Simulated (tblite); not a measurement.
Species: C₄H₉OSi (doublet state).
Numbering: `[CH3:1][O:2][SiH:3]1[CH2:4][CH:5][CH2:6]1` (hydrogens: H7, H8, H9 on C1; H10 on Si3; H11, H12 on C4; H13 on C5; H14, H15 on C6)

Computed with GFN2-xTB (tblite), gas phase: L-BFGS steps from a force-field or distance-geometry start until the largest atomic force falls under 0.01 eV/Å.

At the end of the run (lengths in Å): Si3–C4 1.920, O2–Si3 1.620, C4–H12 1.095, Si3–C6 1.905, C1–H9 1.090, C1–H8 1.092, C5–H13 1.074, C1–O2–Si3 129.2°, O2–Si3–C4 122.2°, O2–Si3–C6 112.3°, C4–Si3–C6 76.6°, C1–O2–Si3–C4 94°, O2–Si3–C4–C5 119°, Si3–C4–C5–C6 -14°, H14–C6–C5–C4 136°, H11–C4–C5–C6 -137°.

Problem. These geometries were met on the way; a selection of coordinates is given. Order them by energy above the end point, lowest first.
A. Si3–C4 1.928, O2–Si3 1.625, C4–H12 1.096, Si3–C6 1.910, C1–H9 1.086, C1–H8 1.086, C5–H13 1.072, C1–O2–Si3 123.1°, O2–Si3–C4 117.5°, O2–Si3–C6 116.9°, C4–Si3–C6 77.5°, C1–O2–Si3–C4 114°, O2–Si3–C4–C5 114°, Si3–C4–C5–C6 0°, H14–C6–C5–C4 118°, H11–C4–C5–C6 -122°
B. Si3–C4 1.884, O2–Si3 1.618, C4–H12 1.096, Si3–C6 1.874, C1–H9 1.080, C1–H8 1.085, C5–H13 1.077, C1–O2–Si3 114.7°, O2–Si3–C4 112.6°, O2–Si3–C6 114.4°, C4–Si3–C6 77.9°, C1–O2–Si3–C4 120°, O2–Si3–C4–C5 112°, Si3–C4–C5–C6 0°, H14–C6–C5–C4 116°, H11–C4–C5–C6 -119°
C. Si3–C4 1.891, O2–Si3 1.607, C4–H12 1.077, Si3–C6 1.874, C1–H9 1.082, C1–H8 1.084, C5–H13 1.067, C1–O2–Si3 113.1°, O2–Si3–C4 112.4°, O2–Si3–C6 114.8°, C4–Si3–C6 78.5°, C1–O2–Si3–C4 120°, O2–Si3–C4–C5 108°, Si3–C4–C5–C6 5°, H14–C6–C5–C4 107°, H11–C4–C5–C6 -110°
D. Si3–C4 1.856, O2–Si3 1.679, C4–H12 1.133, Si3–C6 1.883, C1–H9 1.117, C1–H8 1.118, C5–H13 1.099, C1–O2–Si3 110.3°, O2–Si3–C4 112.6°, O2–Si3–C6 113.7°, C4–Si3–C6 78.9°, C1–O2–Si3–C4 119°, O2–Si3–C4–C5 104°, Si3–C4–C5–C6 9°, H14–C6–C5–C4 101°, H11–C4–C5–C6 -106°
E. Si3–C4 1.911, O2–Si3 1.635, C4–H12 1.103, Si3–C6 1.912, C1–H9 1.095, C1–H8 1.102, C5–H13 1.077, C1–O2–Si3 118.1°, O2–Si3–C4 114.9°, O2–Si3–C6 114.7°, C4–Si3–C6 77.9°, C1–O2–Si3–C4 117°, O2–Si3–C4–C5 113°, Si3–C4–C5–C6 -1°, H14–C6–C5–C4 118°, H11–C4–C5–C6 -123°

Solution. A (0.086 eV), E (0.141 eV), B (0.263 eV), C (0.437 eV), D (0.764 eV).

| step | E above end (eV) | rms distance from the end, all atoms (Å) | largest force (eV/Å) | rms shift of all bonds from the end (Å) |
| --- | --- | --- | --- | --- |
| 11 | 0.086 | 0.315 | 0.265 | 0.006 |
| 8 | 0.141 | 0.326 | 0.566 | 0.008 |
| 5 | 0.263 | 0.346 | 0.536 | 0.014 |
| 2 | 0.437 | 0.365 | 0.695 | 0.015 |
| 0 | 0.764 | 0.376 | 2.178 | 0.029 |

Rows stand in the order of the answer.

The GFN2-xTB geometry optimisation behind this (15 atoms in its input) needed 0.65 s of wall time on one thread of Arm Neoverse V1, with a peak memory of 0.18 GiB. The host was shared with other jobs, which can slow a run.
